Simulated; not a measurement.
Cartesian coordinates in Å:
```
F 0.304 0.100 -2.337
C 0.212 -0.009 -1.022
C 0.505 -1.056 -0.227
Si -0.124 0.012 1.121
N -0.200 1.103 -0.297
H 0.989 -1.982 -0.479
H -1.464 -0.277 1.690
H 0.780 0.495 2.192
H -1.001 1.614 -0.642
```

Charge 0, multiplicity 1.

Question: List the ωB97M-V/def2-TZVPP orbital energies in eV (the Gaussian-basis code of the program). (An estimate is asked.)

Answer: The calculation gave: Occupied: -1807.54, -678.45, -394.78, -285.15, -280.92, -148.55, -102.70, -102.64, -102.63, -37.72, -28.92, -23.54, -20.01, -18.19, -16.98, -16.58, -16.31, -14.32, -13.25, -12.82, -11.73, -11.25, -8.84. Lowest empty: 1.58, 2.49, 2.58, 3.27, 3.56, 4.30, 4.89, 5.36.

Wall-clock time of a run on this molecule: wB97M-V/def2-TZVPP single point, 15 s. It ran on 2 threads of Arm Neoverse V1. Shared host; development build.
